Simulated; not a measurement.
All-electron atom: U IV in [Rn] 5f3 (the NIST ground configuration).

Calculated with a radial shooting solver on a logarithmic mesh with Libxc functionals: Dirac Kohn-Sham, PBE, spin-unpolarised, spherical densities, finite nucleus; open shells fill j = l - 1/2 first; Fermi nuclear charge, rms radius 5.8571 fm.

Energy parts (Ry):
| part | energy |
|---|---|
| total | -56127.1143 |
| kinetic | 68629.0183 |
| electron-nucleus | -144596.8818 |
| Hartree | 20796.3726 |
| exchange-correlation | -955.6233 |

Orbitals (lengths in bohr, moments of r in powers of bohr):
orbital  occ.  eigenvalue (Ry)       <r^4>
1s1/2       2        -8501.430   1.964e-07
2s1/2       2        -1589.210  0.00002664
2p1/2       2        -1534.149  0.00001520
2p3/2       4        -1252.892  0.00002871
3s1/2       2        -402.3855   0.0009473
3p1/2       2        -376.9734   0.0008020
3p3/2       4        -312.1753    0.001275
3d3/2       4        -271.3077   0.0008071
3d5/2       6        -258.1556   0.0009216
4s1/2       2        -103.7271     0.01924
4p1/2       2        -92.20394     0.01957
4p3/2       4        -75.31264     0.02983
4d3/2       4        -56.79333     0.03136
4d5/2       6        -53.68534     0.03524
4f5/2       6        -29.35369     0.03776
4f7/2       8        -28.54416     0.03997
5s1/2       2        -24.29065      0.3497
5p1/2       2        -19.80962      0.4206
5p3/2       4        -15.82027      0.6474
5d3/2       4         -9.22915       1.111
5d5/2       6         -8.63777       1.265
6s1/2       2         -5.13732       8.280
6p1/2       2         -3.83441       13.03
6p3/2       4         -3.16403       21.27
5f5/2       3         -1.89962       11.51
5f7/2       0         -1.83569       12.77

The highest occupied level is 5f5/2 at -25.846 eV. The density falls to 0.001 e/bohr^3 at r = 3.61 bohr. The electron density at the nucleus is 6.135e+06 e/bohr^3. For comparison, the ionisation energy in NIST's Atomic Spectra Database is 37 eV (measured). In exact Kohn-Sham theory the highest level is minus the ionisation energy, but local and semilocal functionals leave it too shallow, through self-interaction and a potential that decays too fast; potentials with the right tail come closer.

Beside tabulated values, note that spin-unpolarised runs miss the spin-polarisation part of the exchange energy of open shells.

The calculation behind this took 0.19 s of wall time on one thread (processor not recorded).
